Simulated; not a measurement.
Born–Oppenheimer molecular dynamics of C₂H₂SSi (6 atoms, charge 0, multiplicity 1). It starts at the highest image of a converged band. Of that band: Neighbouring images differ by up to 2.2 eV, so the band resolves the path poorly. A vibrational analysis at the climbing image gives one clearly imaginary mode, 1256i cm⁻¹: a first-order saddle point.

Level of theory: RKS PBE/STO-3G.

```json
{
 "ensemble": "NVE (velocity Verlet)",
 "time step": "0.5 fs",
 "steps asked": "200",
 "starting velocities drawn for": "300 K",
 "seed": "7551"
}
```

Frames 5 fs apart, positions in Å, forces in eV/Å.

Velocities at 35.0 fs (Å/ps):

```
C 3.47 0.04 -17.57
C 1.08 26.54 3.02
S -3.54 2.03 8.08
Si 5.16 -11.97 -2.38
H -90.11 -56.45 -28.22
H 4.72 8.57 11.12
```

```xyz
6
Properties=species:S:1:pos:R:3:forces:R:3 time_fs=35.0 energy_less_start_eV=-1.525 T=3249
C 0.095 0.421 -0.724 -3.30 0.74 1.21
C 0.000 -0.959 -0.533 3.27 0.72 -0.11
S -0.215 -0.558 1.336 -0.71 -2.42 1.08
Si -1.332 1.127 0.725 2.17 -0.37 -1.96
H 0.871 -1.690 -0.958 -1.97 1.37 1.16
H 0.755 1.096 -1.270 0.54 -0.04 -1.38
6
Properties=species:S:1:pos:R:3:forces:R:3 time_fs=40.0 energy_less_start_eV=-2.000 T=4168
C 0.086 0.446 -0.802 -0.69 5.44 -0.01
C 0.028 -0.831 -0.512 0.00 -1.81 2.53
S -0.235 -0.560 1.380 -0.26 -3.89 0.85
Si -1.297 1.068 0.703 1.61 1.09 -2.58
H 0.283 -1.810 -0.976 0.57 0.21 0.20
H 0.794 1.105 -1.392 -1.23 -1.04 -0.99
6
Properties=species:S:1:pos:R:3:forces:R:3 time_fs=45.0 energy_less_start_eV=-2.767 T=5650
C 0.056 0.558 -0.873 0.15 1.08 1.14
C 0.061 -0.737 -0.450 -1.84 -1.09 1.40
S -0.256 -0.589 1.430 0.74 -2.97 0.45
Si -1.249 1.017 0.660 0.85 1.74 -2.90
H -0.230 -1.774 -0.895 1.40 1.38 0.31
H 0.605 0.935 -1.770 -1.29 -0.14 -0.40
6
Properties=species:S:1:pos:R:3:forces:R:3 time_fs=50.0 energy_less_start_eV=-2.956 T=6016
C 0.032 0.696 -0.929 0.56 -2.67 -0.02
C 0.061 -0.658 -0.357 -1.67 2.85 0.51
S -0.272 -0.639 1.484 1.65 -1.10 -0.20
Si -1.194 0.981 0.593 -0.34 1.73 -2.22
H -0.447 -1.522 -0.785 0.50 -1.12 -0.96
H 0.094 0.706 -2.143 -0.70 0.31 2.89
6
Properties=species:S:1:pos:R:3:forces:R:3 time_fs=55.0 energy_less_start_eV=-2.634 T=5391
C 0.015 0.787 -0.979 -0.60 -2.83 1.84
C 0.025 -0.539 -0.259 -1.58 -1.00 -2.20
S -0.277 -0.698 1.536 1.66 0.51 -0.87
Si -1.142 0.960 0.507 -1.72 2.14 0.16
H -0.483 -1.400 -0.824 1.07 0.37 0.49
H -0.550 0.553 -1.962 1.17 0.81 0.57
6
Properties=species:S:1:pos:R:3:forces:R:3 time_fs=60.0 energy_less_start_eV=-1.045 T=2322
C -0.010 0.824 -0.997 -0.29 -1.26 1.45
C -0.035 -0.435 -0.198 1.68 -3.50 -1.71
S -0.269 -0.754 1.582 1.34 1.65 -1.79
Si -1.105 0.959 0.425 -4.07 3.71 3.83
H -0.332 -1.287 -0.806 -0.29 -1.16 -0.12
H -0.953 0.577 -1.626 1.64 0.56 -1.66
6
Properties=species:S:1:pos:R:3:forces:R:3 time_fs=65.0 energy_less_start_eV=-0.534 T=1335
C -0.039 0.833 -0.987 0.73 -1.00 0.32
C -0.068 -0.405 -0.176 2.39 -6.09 -2.37
S -0.251 -0.797 1.614 0.99 2.53 -2.56
Si -1.103 0.988 0.374 -5.51 4.20 5.84
H -0.202 -1.354 -0.773 -0.34 0.37 0.34
H -0.977 0.724 -1.649 1.73 0.00 -1.58
6
Properties=species:S:1:pos:R:3:forces:R:3 time_fs=70.0 energy_less_start_eV=-1.908 T=3988
C -0.057 0.819 -0.968 0.55 -2.34 0.06
C -0.056 -0.480 -0.195 0.84 -1.17 -0.92
S -0.225 -0.822 1.627 0.51 3.04 -3.32
Si -1.146 1.052 0.370 -3.30 1.66 3.97
H -0.159 -1.428 -0.721 -0.28 -0.68 -0.86
H -0.585 0.874 -2.002 1.67 -0.51 1.06
6
Properties=species:S:1:pos:R:3:forces:R:3 time_fs=75.0 energy_less_start_eV=-2.621 T=5367
C -0.060 0.760 -0.946 1.14 -2.78 0.74
C -0.026 -0.589 -0.237 -0.55 0.31 -0.53
S -0.196 -0.824 1.615 -0.14 2.79 -3.97
Si -1.216 1.129 0.399 -0.04 -0.60 0.84
H -0.168 -1.572 -0.805 0.31 0.85 0.17
H 0.139 0.909 -2.116 -0.72 -0.57 2.75
6
Properties=species:S:1:pos:R:3:forces:R:3 time_fs=80.0 energy_less_start_eV=-2.483 T=5101
C -0.043 0.648 -0.904 0.54 -1.59 3.45
C -0.006 -0.687 -0.284 -0.95 1.77 1.63
S -0.169 -0.805 1.573 -1.01 1.97 -3.89
Si -1.287 1.203 0.437 2.41 -2.04 -0.84
H -0.116 -1.609 -0.894 0.52 -0.42 -0.02
H 0.739 0.832 -1.690 -1.51 0.31 -0.33
6
Properties=species:S:1:pos:R:3:forces:R:3 time_fs=85.0 energy_less_start_eV=-1.882 T=3940
C -0.013 0.510 -0.804 0.23 3.27 1.27
C -0.004 -0.761 -0.302 -0.65 -1.92 2.23
S -0.148 -0.772 1.504 -1.85 0.68 -1.97
Si -1.338 1.259 0.468 3.37 -2.85 -1.01
H 0.064 -1.688 -0.959 0.49 0.33 0.84
H 0.965 0.809 -1.275 -1.59 0.49 -1.35
6
Properties=species:S:1:pos:R:3:forces:R:3 time_fs=90.0 energy_less_start_eV=-1.638 T=3466
C 0.017 0.432 -0.676 -1.51 4.65 -0.30
C -0.013 -0.863 -0.278 0.93 -0.68 0.25
S -0.141 -0.734 1.421 -2.30 -1.02 2.60
Si -1.361 1.291 0.491 3.39 -2.96 -1.12
H 0.338 -1.738 -0.871 -0.06 -0.07 0.33
H 0.864 0.902 -1.184 -0.46 0.07 -1.76
```

Of the whole run (100 fs, mean temperature of the second half 3742 K): The conserved energy stayed within 0.32 meV per atom of its start (net change 0.011 meV per atom), so the integration is sound. The system heated up, since it started high on the potential surface and ran downhill. A run of 0.1 ps of so small a system gives no equilibrium averages. The orbitals stay closed-shell, which can raise the energy where a bond breaks towards radicals; this wasn't checked here. Limits of this set-up: minimal basis.

The run took 4.5 min on 1 thread of Intel(R) Xeon(R) Platinum 8259CL CPU @ 2.50GHz (Skylake/Cascade Lake) (shared host), peak memory 0.1 GiB.
